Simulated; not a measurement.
Reactions of `OB(F)[S][SnH3]`.

Isolated molecules relaxed with PBE0-D4/def2-TZVP; ΔE leaves out vibrations. CCSD(T)/CBS adds triple-zeta CCSD(T) − MP2 to the extrapolated MP2 energy (def2 sets, frozen cores). This one scheme is used for every species, atoms too. For atomizations the MP2-based limit and the directly extrapolated one differ by several kJ/mol either way, and by 10 to 25 for some Ge, Se and Sn compounds, so smaller differences from it don't rank the levels. No spin–orbit coupling; open shells (•) take unrestricted orbitals. Spin–orbit coupling would lower the free atoms: a little for B, F, O, S; strongly for Sn. def2 core potentials past Kr. Bonds to Br, Ge, Sn are less sure, by a few kJ/mol each and by 10 to 20 or more in all where they break to atoms, as the def2 sets lack core-valence functions. Scalar relativity is left out up to krypton. Each species was taken in one conformer, which may not be the lowest.

Problem. Order these by ΔE at CCSD(T)/CBS, lowest first. (Best estimate.)
A. `OB(F)[S][SnH3]` + `[NH2][GeH3]` → `OB(F)[NH][GeH3]` + `[SH][SnH3]`
B. `OB(F)[S][SnH3]` + `C=N` → `C=NB(O)F` + `[SH][SnH3]`
C. `OB(F)[S][SnH3]` + `CC([SiH3])Cl` → `C[CH](Cl)[SnH3]` + `OB(F)S[SiH3]`
D. `OB(F)[S][SnH3]` + CH₃NH₂ → `CNB(O)F` + `[SH][SnH3]`
E. `OB(F)[S][SnH3]` + HBr → `OB(F)Br` + `[SH][SnH3]`
F. `OB(F)[S][SnH3]` + H–F → `OB(F)F` + `[SH][SnH3]`
G. `OB(F)[S][SnH3]` → B• + F• + 4 H• + O• + S• + Sn•

Solution. F (-81.0 kJ/mol), A (-58.5 kJ/mol), D (-46.4 kJ/mol), E (-16.1 kJ/mol), B (-1.3 kJ/mol), C (+13.7 kJ/mol), G (+3115.7 kJ/mol).

Largest T1 diagnostic: 0.014, for B•.

Wall-clock times of runs on species here (2 to 11 atoms): PBE0-D4/def2-TZVP relaxation (15 runs), 0.76 s to 1.9 min each; PBE0-D4/def2-TZVP vibrational analysis (12 runs), 1.2 s to 2.4 min each. They ran on 2 to 4 threads of various AMD EPYC, Arm Neoverse and Intel Xeon processors (where recorded). Some hosts were shared, so the times are rough. The program was a development build.
